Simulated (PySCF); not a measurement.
Intended: ClK, charge +1, doublet, at a GFN2-xTB geometry (such geometries of metal compounds can be far from the true shape) (a state made from the parent by changing its charge; the spin is typed, not shown lowest), M06L/def2-TZVP (PySCF).

The PySCF input:
```python
from pyscf import gto, scf, dft

mol = gto.Mole()
mol.atom = '''
    K    -0.000000   -0.000000   -1.529491
    Cl    0.000000    0.000000    1.709431
'''
mol.basis = 'def2-tzvp'
mol.charge = 1
mol.spin = 1
mol.verbose = 4
mol.build()

mf = dft.UKS(mol)
mf0 = mf
mf = mf0.density_fit(auxbasis='def2-universal-jkfit')
mf0.xc = 'm06l'
mf.kernel()
```

What the program printed (banner, timings and long lists left out):

```
cycle= 15 E= -1056.66625007013  delta_E= 0.003  |g|= 0.106  |ddm|= 0.781
cycle= 16 E= -1056.66476538216  delta_E= 0.00148  |g|= 0.118  |ddm|= 0.00962
cycle= 17 E= -1056.66444133483  delta_E= 0.000324  |g|= 0.121  |ddm|= 0.00248
cycle= 18 E= -1056.66331555228  delta_E= 0.00113  |g|= 0.129  |ddm|= 0.00658
cycle= 19 E= -1056.6666705523  delta_E= -0.00336  |g|= 0.102  |ddm|= 0.784
cycle= 20 E= -1056.65987895423  delta_E= 0.00679  |g|= 0.152  |ddm|= 0.0389
cycle= 21 E= -1056.66144713947  delta_E= -0.00157  |g|= 0.142  |ddm|= 0.00886
cycle= 22 E= -1056.66325052403  delta_E= -0.0018  |g|= 0.13  |ddm|= 0.00978
cycle= 23 E= -1056.66140975149  delta_E= 0.00184  |g|= 0.143  |ddm|= 0.0107

cycle= 24 E= -1056.66979370957  delta_E= -0.00838  |g|= 0.0673  |ddm|= 0.0965
cycle= 25 E= -1056.66574693899  delta_E= 0.00405  |g|= 0.11  |ddm|= 0.78
cycle= 26 E= -1056.66584573653  delta_E= -9.88e-05  |g|= 0.109  |ddm|= 0.00266
cycle= 27 E= -1056.66514827145  delta_E= 0.000697  |g|= 0.115  |ddm|= 0.00556
cycle= 28 E= -1056.66530297076  delta_E= -0.000155  |g|= 0.114  |ddm|= 0.0215
cycle= 29 E= -1056.66457371277  delta_E= 0.000729  |g|= 0.12  |ddm|= 0.00941

cycle= 30 E= -1056.6695306457  delta_E= -0.00496  |g|= 0.0709  |ddm|= 0.0574
cycle= 31 E= -1056.66760351118  delta_E= 0.00193  |g|= 0.0931  |ddm|= 0.78
cycle= 32 E= -1056.6677602281  delta_E= -0.000157  |g|= 0.0915  |ddm|= 0.00321
cycle= 33 E= -1056.66615542858  delta_E= 0.0016  |g|= 0.107  |ddm|= 0.0169
cycle= 34 E= -1056.66565642543  delta_E= 0.000499  |g|= 0.111  |ddm|= 0.00477
cycle= 35 E= -1056.66803104404  delta_E= -0.00237  |g|= 0.0886  |ddm|= 0.0309

cycle= 36 E= -1056.66883734412  delta_E= -0.000806  |g|= 0.0796  |ddm|= 0.78
cycle= 37 E= -1056.66790666245  delta_E= 0.000931  |g|= 0.0899  |ddm|= 0.00801

cycle= 38 E= -1056.6698138651  delta_E= -0.00191  |g|= 0.067  |ddm|= 0.0966

cycle= 39 E= -1056.66827394737  delta_E= 0.00154  |g|= 0.086  |ddm|= 0.0948
cycle= 40 E= -1056.66769632327  delta_E= 0.000578  |g|= 0.0921  |ddm|= 0.781
cycle= 41 E= -1056.66432133748  delta_E= 0.00337  |g|= 0.122  |ddm|= 0.0234
cycle= 42 E= -1056.66495604965  delta_E= -0.000635  |g|= 0.117  |ddm|= 0.004
cycle= 43 E= -1056.66031341043  delta_E= 0.00464  |g|= 0.15  |ddm|= 0.0253
cycle= 44 E= -1056.66479710238  delta_E= -0.00448  |g|= 0.118  |ddm|= 0.0245
cycle= 45 E= -1056.66514803544  delta_E= -0.000351  |g|= 0.115  |ddm|= 0.784
cycle= 46 E= -1056.66603266734  delta_E= -0.000885  |g|= 0.108  |ddm|= 0.00576
cycle= 47 E= -1056.65825506256  delta_E= 0.00778  |g|= 0.162  |ddm|= 0.788

cycle= 48 E= -1056.62673417543  delta_E= 0.0315  |g|= 0.292  |ddm|= 0.101
cycle= 49 E= -1056.65973094029  delta_E= -0.033  |g|= 0.153  |ddm|= 0.108

cycle= 50 E= -1056.65502871209  delta_E= 0.0047  |g|= 0.18  |ddm|= 0.0208
SCF not converged.
SCF energy = -1056.65502871209 after 50 cycles  <S^2> = 0.75591175  2S+1 = 2.005903
```

Task: Diagnose this run.

Result: xc was set on the first object after density_fit() had made a second one. The second object kept the default functional (LDA,VWN), so M06L never ran. This LDA run doesn't converge: `SCF not converged.` Mend: set xc on the object that is run (ahead of density_fit(), if that is kept). Here density fitting is dropped as well.
```diff
 mf = dft.UKS(mol)
-mf0 = mf
-mf = mf0.density_fit(auxbasis='def2-universal-jkfit')
-mf0.xc = 'm06l'
+mf.xc = 'm06l'
 mf.kernel()
```
The mended run (M06L, no density fitting) converges to -1059.89267 Eh.
